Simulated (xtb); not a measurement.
Intended: C3H10Si, triplet, at the geometry of the source list (a higher spin typed on purpose: for a closed-shell molecule this is an excited state), xtb with GFN2-xTB with ALPB(water).

Input for xtb:
```
$ xtb mol.xyz --gfn 2 --chrg 0 --uhf 2 --alpb water --json

# file mol.xyz
14

Si    0.06090000    0.22490000    0.46560000
C    -0.93200000    1.38420000   -0.67160000
C     1.76960000   -0.11080000   -0.30300000
C    -0.87690000   -1.41820000    0.67490000
H     0.08680500    0.32049500    0.66349500
H    -1.08030000    0.94810000   -1.65580000
H    -1.91320000    1.59710000   -0.25810000
H    -0.42270000    2.33340000   -0.80880000
H     2.36230000   -0.76890000    0.32530000
H     1.68360000   -0.58130000   -1.27870000
H     2.33130000    0.80940000   -0.43310000
H    -1.02380000   -1.91880000   -0.27830000
H    -1.85700000   -1.25970000    1.11460000
H    -0.33550000   -2.10170000    1.32220000
```

It wrote (shortened):

```
   ID    Z sym.   atoms
    1   14 Si     1
    2    6 C      2-4
    3    1 H      5-14

           -------------------------------------------------
          |                Calculation Setup                |
           -------------------------------------------------

           -------------------------------------------------
          |                 G F N 2 - x T B                 |
           -------------------------------------------------

      * Solvation model:               ALPB
        Solvent                        water
        Parameter file                 internal GFN2-xTB/ALPB
        Dielectric constant                8.0200E+01
        Reference state                gsolv [1 M gas/solution]
        Free energy shift                  1.0808E-03 Eh       6.7819E-01 kcal/mol
        Temperature                        2.9815E+02 K
        Density                            1.0000E+00 kg/L
        Solvent mass                       1.8000E+01 g/mol
        Interaction kernel             P16
        Born radius scaling (c1)           1.4744E+00
        Born radii integrator          GBOBC
        Born offset                        0.0000E+00 a0       0.0000E+00 AA
        H-bond correction              true
        Ion screening                  false
        Surface tension                    1.0000E-05 Eh       1.5569E+01 dyn/cm
        Grid points                               230 per atom

          ...................................................
          :                      SETUP                      :
          :.................................................:
          :  # basis functions                  32          :
          :  # atomic orbitals                  31          :
          :  # shells                           19          :
          :  # electrons                        26          :
          :  max. iterations                   250          :
          :  Hamiltonian                  GFN2-xTB          :
          :  restarted?                      false          :
          :  GBSA solvation                   true          :
          :  PC potential                    false          :
          :  electronic temp.          300.0000000     K    :
          :  accuracy                    1.0000000          :
          :  -> integral cutoff          0.2500000E+02      :
          :  -> integral neglect         0.1000000E-07      :
          :  -> SCF convergence          0.1000000E-05 Eh   :
[...]
    13   1 H        0.925     0.031     2.575     2.510
    14   1 H        0.925     0.031     2.575     2.510

 Mol. C6AA /au·bohr⁶  :       1653.138904
 Mol. C8AA /au·bohr⁸  :      49131.529876
 Mol. α(0) /au        :         65.958790

Wiberg/Mayer (AO) data.
largest (>0.10) Wiberg bond orders for each atom

 ---------------------------------------------------------------------------
     #   Z sym  total        # sym  WBO       # sym  WBO       # sym  WBO
 ---------------------------------------------------------------------------
     1  14 Si   3.218 --     2 C    0.793     4 C    0.793     3 C    0.793
                             5 H    0.737
     2   6 C    3.907 --     7 H    0.982     8 H    0.982     6 H    0.974
                             1 Si   0.793
     3   6 C    3.907 --     9 H    0.982    11 H    0.982    10 H    0.974
                             1 Si   0.793
     4   6 C    3.907 --    13 H    0.982    14 H    0.982    12 H    0.974
                             1 Si   0.793
     5   1 H    0.832 --     1 Si   0.737
     6   1 H    0.993 --     2 C    0.974
     7   1 H    0.997 --     2 C    0.982
     8   1 H    0.997 --     2 C    0.982
     9   1 H    0.997 --     3 C    0.982
    10   1 H    0.993 --     3 C    0.974
    11   1 H    0.997 --     3 C    0.982
    12   1 H    0.993 --     4 C    0.974
    13   1 H    0.997 --     4 C    0.982
    14   1 H    0.997 --     4 C    0.982
 ---------------------------------------------------------------------------

Topologies differ in total number of bonds
Writing topology from bond orders to xtbtopo.mol

molecular dipole:
                 x           y           z       tot (Debye)
 q only:        0.077       0.285       0.590
   full:       -0.037      -0.138      -0.285       0.809
molecular quadrupole (traceless):
                xx          xy          yy          xz          yz          zz
 q only:       -1.093       0.173      -0.502       0.358       1.321       1.594
  q+dip:        0.299      -0.048       0.137      -0.098      -0.362      -0.436
   full:       -0.150       0.023      -0.069       0.049       0.181       0.219

           -------------------------------------------------
          | TOTAL ENERGY               55.240158067976 Eh   |
          | GRADIENT NORM             382.318337801002 Eh/α |
          | HOMO-LUMO GAP               0.000018231759 eV   |
           -------------------------------------------------

normal termination of xtb
```

What went wrong, and how is it mended?

Atom 5 was placed far too close to atom 1. The run ends without an error, but with the wrong result: 55.24016 Eh against -12.96872 Eh for the correct input (68.21 Eh). Signs: gradient norm 382.318 Eh/bohr in place of 0.118 Eh/bohr. Mend: move it back to a bonding distance.
```diff
-H     0.08680500    0.32049500    0.66349500
+H      0.23360000     0.86220000     1.78490000
```
